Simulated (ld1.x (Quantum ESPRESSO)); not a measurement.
## Scattering properties, TM potential for La (Z = 57)

La, norm-conserving Troullier–Martins (Kleinman–Bylander form), made with ld1.x (Quantum ESPRESSO) 7.5 (PBE, scalar-relativistic). Core [Xe], reference 4f0 5d1 6s2 6p0. Waves: 6s (bound): rc 3.00 bohr; 6p (bound, empty): rc 4.20 bohr; 5d (bound): rc 3.85 bohr; 4f (bound, empty): rc 1.60 bohr. Local part: all-electron potential smoothed inside 1.25 bohr (lloc = -1). Core correction: none.

The phase is arctan(r·u′/u) with u = r·R(r), unwrapped; energies in Ry, scanned from -2 to 5 Ry. A pole is an energy at which the radial function vanishes at the test radius. The pseudo phase is shifted by a multiple of π to meet the all-electron one at the reference energy, and phase errors are pseudo minus all-electron; the curves can meet again beyond the range given. Levels narrower than the energy grid can be missing from the lists of poles.

A narrow feature of the pseudo curve, probably an extra level, lies near -0.06 Ry in the p channel; the grid steps over it, so the window and error are not given (n/a).

Task: For each channel, where are the poles, and over which energies does the pseudopotential scatter like the atom?

Result:

```json
{"channel": "s", "radius (bohr)": "4.54", "reference energy (Ry)": "-0.27", "poles, all-electron": "0.31, 3.27", "poles, pseudo": "0.30, 2.45", "unbroken range about the reference energy with phases within 0.05 rad": "below 0.9", "phase error 1 Ry above the reference energy (rad)": "-0.022"}
{"channel": "p", "radius (bohr)": "4.54", "reference energy (Ry)": "-0.10", "poles, all-electron": "-1.64, 0.87, 4.02", "poles, pseudo": "0.98, 3.98", "unbroken range about the reference energy with phases within 0.05 rad": "n/a", "phase error 1 Ry above the reference energy (rad)": "n/a"}
{"channel": "d", "radius (bohr)": "4.54", "reference energy (Ry)": "-0.23", "poles, all-electron": "-0.09, 1.97", "poles, pseudo": "-0.09, 1.94, 4.17", "unbroken range about the reference energy with phases within 0.05 rad": "below 2.8", "phase error 1 Ry above the reference energy (rad)": "-0.011"}
{"channel": "f", "radius (bohr)": "4.54", "reference energy (Ry)": "-0.32", "poles, all-electron": "-0.31, 1.37, 3.72", "poles, pseudo": "-0.31, 1.38, 3.82", "unbroken range about the reference energy with phases within 0.05 rad": "below 2.1", "phase error 1 Ry above the reference energy (rad)": "+0.012"}
```

Note: ghost states, extra bound levels that the all-electron valence spectrum of the same l lacks: s at -218.1 eV, p at -140.5 eV, s at -36.7 eV. A true bound ghost makes a file unfit for plane-wave use.

Phases in the s channel:

```csv
E (Ry),all-electron,pseudo
-2.00,1.393,1.393
-1.76,1.377,1.376
-1.52,1.355,1.354
-1.28,1.323,1.323
-1.04,1.274,1.273
-0.80,1.180,1.179
-0.56,0.925,0.923
-0.32,-0.298,-0.298
-0.08,-1.285,-1.287
0.16,-1.503,-1.507
0.40,-1.601,-1.609
0.64,-1.672,-1.688
0.88,-1.746,-1.785
1.12,-1.855,-1.984
1.36,-2.099,-2.925
1.60,-3.047,-4.274
1.84,-4.167,-4.533
2.08,-4.450,-4.630
2.32,-4.560,-4.688
2.56,-4.619,-4.732
2.80,-4.659,-4.775
3.04,-4.688,-4.826
3.28,-4.713,-4.908
3.52,-4.736,-5.103
3.76,-4.758,-6.111
4.00,-4.783,-7.401
4.24,-4.813,-7.635
4.48,-4.855,-7.721
4.72,-4.924,-7.767
4.96,-5.073,-7.797
```

Run time: the run behind this took 2 s of wall time on one thread (processor not recorded).
